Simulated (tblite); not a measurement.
Level: GFN2-xTB in tblite, geometry and Hessian alike; calculated harmonic values, unscaled, isolated species. Against measured fundamentals such values can be off by several per cent, at times by over 20. Modes of hydrogen on sulfur can be 10 to 20 % off. One conformer each. Open shells enter through the occupations alone, without spin polarisation, and single modes of such species can be off by tens of per cent. Thermal functions are those of the rigid rotor and harmonic oscillator, without mixing of conformers.

Question: Order these by their heat capacity Cp at 200 K, highest first (cal/(mol K)).
A. `FC(F)=C(F)C[CH]S` [radical]
B. `C([Si]1/C(=C\Cl)CC1)C` [radical]
C. `CCO[C](C)C` [radical]
D. `CCC[P-]CC`
E. `O=C[C@@H](F)[C@H]1C=CSSC1`
F. `[H]/N=C\C1=COC[C]1C#N` [radical]

Answer: E (29.3), B (28.2), A (26.0), D (25.0), C (24.2), F (23.5).

```json
{"SMILES": "O=C[C@@H](F)[C@H]1C=CSSC1", "atoms": "17", "mass (u)": "177.99", "symmetry number": "1", "modes under 300 cm⁻¹": "8", "ZPE (kcal/mol)": "73.6", "S translation (cal/(mol K))": "39.5", "S rotation": "29.1", "S vibration": "21.1", "S spin": "0.0", "S": "89.7", "Cp": "29.3"}
{"SMILES": "CC[Si]1CC/C1=C/Cl", "atoms": "18", "mass (u)": "145.02", "symmetry number": "1", "modes under 300 cm⁻¹": "8", "ZPE (kcal/mol)": "89.1", "S translation (cal/(mol K))": "38.9", "S rotation": "28.6", "S vibration": "22.3", "S spin": "1.4", "S": "91.2", "Cp": "28.2"}
{"SMILES": "FC(F)=C(F)C[CH]S", "atoms": "12", "mass (u)": "141.00", "symmetry number": "1", "modes under 300 cm⁻¹": "7", "ZPE (kcal/mol)": "43.2", "S translation (cal/(mol K))": "38.8", "S rotation": "28.1", "S vibration": "17.2", "S spin": "1.4", "S": "85.5", "Cp": "26.0"}
{"SMILES": "CCC[P-]CC", "atoms": "18", "mass (u)": "103.07", "symmetry number": "1", "modes under 300 cm⁻¹": "8", "ZPE (kcal/mol)": "98.3", "S translation (cal/(mol K))": "37.9", "S rotation": "26.7", "S vibration": "18.1", "S spin": "0.0", "S": "82.6", "Cp": "25.0"}
{"SMILES": "CCO[C](C)C", "atoms": "17", "mass (u)": "87.08", "symmetry number": "1", "modes under 300 cm⁻¹": "7", "ZPE (kcal/mol)": "92.7", "S translation (cal/(mol K))": "37.3", "S rotation": "25.7", "S vibration": "15.7", "S spin": "1.4", "S": "80.2", "Cp": "24.2"}
{"SMILES": "[H]/N=C\\C1=COC[C]1C#N", "atoms": "14", "mass (u)": "121.04", "symmetry number": "1", "modes under 300 cm⁻¹": "5", "ZPE (kcal/mol)": "61.0", "S translation (cal/(mol K))": "38.3", "S rotation": "27.8", "S vibration": "13.0", "S spin": "1.4", "S": "80.6", "Cp": "23.5"}
```

Entropies and Cp are for 200 K and 1 bar.

Time and hardware: 6 timed runs behind this (GFN2-xTB harmonic vibrations; inputs of 12 to 18 atoms) needed 0.39 to 3 s of wall time each (median 1.1 s), on one thread of various AMD EPYC, Arm Neoverse and Intel Xeon processors. The hosts were shared, so the times are rough.
